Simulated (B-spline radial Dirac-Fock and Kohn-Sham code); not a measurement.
These are calculated numbers from a B-spline atomic structure program; the model is ΔSCF Dirac-Fock with Breit, self-energy and vacuum polarisation, finite nucleus, configuration average. Free atoms and ions in their tabulated ground configurations, energies from the vacuum level.

Q: Order these levels by binding energy, lowest first.
A. V³⁺ 3p1/2
B. Pd⁵⁺ 4p3/2
C. K⁶⁺ 3p
D. Mo⁵⁺ 4p3/2
E. Pt⁺ 5s
F. Th 5d5/2

A: A (87.20 eV), F (96.13 eV), D (107.9 eV), C (116.7 eV), E (123.5 eV), B (136.6 eV).

Q: Order these levels by binding energy, lowest first.
A. Rf 5f7/2
B. In²⁺ 5s
C. Re²⁺ 5d
D. Eu²⁺ 5p1/2
E. Tm 5p3/2
F. Fr²⁺ 6s

A: A (20.08 eV), C (25.59 eV), B (26.59 eV), E (29.40 eV), D (44.56 eV), F (50.40 eV).

Q: Order these levels by binding energy, lowest first.
A. Nd⁶⁺ 3p1/2
B. Ga⁷⁺ 2p1/2
C. Ac²⁺ 4s
D. Yb⁺ 3p1/2
E. Lr 4p1/2
F. Np⁶⁺ 4p3/2

A: F (1180.2 eV), C (1298.7 eV), B (1319.9 eV), A (1503.4 eV), E (1980.2 eV), D (2184.2 eV).
